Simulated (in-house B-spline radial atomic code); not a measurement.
Inner levels of einsteinium as electrons are removed. A shift is the extra binding of the orbital against the neutral atom ([Rn] 5f11 7s2). The density at the nucleus is averaged over the nuclear charge. Computed with a B-spline radial code for spherical atoms: Dirac-Hartree-Fock, average of the configuration, finite nuclei.

| ion | configuration | shift of 3s1/2 (eV) | shift of 3p1/2 (eV) | shift of 1s1/2 (eV) | radius of 3s1/2 (bohr) | radius of 3p1/2 (bohr) | radius of 1s1/2 (bohr) | Σ<r²> (bohr²) | change of density at nucleus (bohr⁻³) |
| --- | --- | --- | --- | --- | --- | --- | --- | --- | --- |
| Es53+ | [Kr] 4d10 | 2637.37 | 2642.93 | 2683.64 | 0.13045 | 0.12201 | 0.012201 | 2.0207 | -12584.5 |
| Es54+ | [Kr] 4d9 | 2736.27 | 2742.79 | 2794.79 | 0.13036 | 0.12192 | 0.012201 | 1.9122 | -10791.8 |
| Es55+ | [Kr] 4d8 | 2836.07 | 2843.56 | 2907.17 | 0.13027 | 0.12182 | 0.012201 | 1.8057 | -8968.33 |
| Es56+ | [Kr] 4d7 | 2936.75 | 2945.26 | 3020.78 | 0.13018 | 0.12173 | 0.012201 | 1.7014 | -7113.99 |
| Es57+ | [Kr] 4d6 | 3038.32 | 3047.86 | 3135.62 | 0.13009 | 0.12163 | 0.012201 | 1.599 | -5228.41 |
| Es58+ | [Kr] 4d5 | 3140.77 | 3151.38 | 3251.68 | 0.12999 | 0.12153 | 0.012201 | 1.4986 | -3311.75 |
| Es59+ | [Kr] 4d4 | 3244.1 | 3255.81 | 3368.98 | 0.12989 | 0.12143 | 0.012201 | 1.4001 | -1364.19 |
| Es60+ | [Kr] 4d3 | 3348.32 | 3361.15 | 3487.5 | 0.12979 | 0.12132 | 0.012201 | 1.3035 | 614.48 |
| Es61+ | [Kr] 4d2 | 3453.42 | 3467.4 | 3607.26 | 0.12969 | 0.12121 | 0.012201 | 1.2087 | 2624.33 |
| Es62+ | [Kr] 4d1 | 3559.39 | 3574.56 | 3728.24 | 0.12959 | 0.12111 | 0.012201 | 1.1156 | 4665.38 |
| Es63+ | [Ar] 3d10 4s2 4p6 | 3666.24 | 3682.62 | 3850.45 | 0.12948 | 0.121 | 0.012202 | 1.0244 | 6737.85 |
| Es64+ | [Ar] 3d10 4s2 4p5 | 3772.6 | 3789.59 | 3984.5 | 0.12939 | 0.121 | 0.012201 | 0.9348 | 6336.68 |
| Es65+ | [Ar] 3d10 4s2 4p4 | 3879.65 | 3897.27 | 4119.71 | 0.12929 | 0.1209 | 0.012201 | 0.84655 | 5914.49 |
| Es66+ | [Ar] 3d10 4s2 4p3 | 3987.38 | 4005.66 | 4256.1 | 0.12919 | 0.12081 | 0.0122 | 0.75958 | 5470.73 |
| Es67+ | [Ar] 3d10 4s2 4p2 | 4095.8 | 4114.75 | 4393.66 | 0.12909 | 0.12071 | 0.0122 | 0.67388 | 5004.9 |
| Es68+ | [Ar] 3d10 4s2 4p1 | 4204.9 | 4224.53 | 4532.39 | 0.12899 | 0.12061 | 0.012199 | 0.58941 | 4516.64 |
| Es69+ | [Ar] 3d10 4s2 | 4314.69 | 4335.02 | 4672.3 | 0.12889 | 0.12052 | 0.012199 | 0.50616 | 4005.16 |

Timing: 18 timed runs behind this took 0.54 to 2.6 s of wall time each (median 0.69 s), on one thread (processor not recorded).
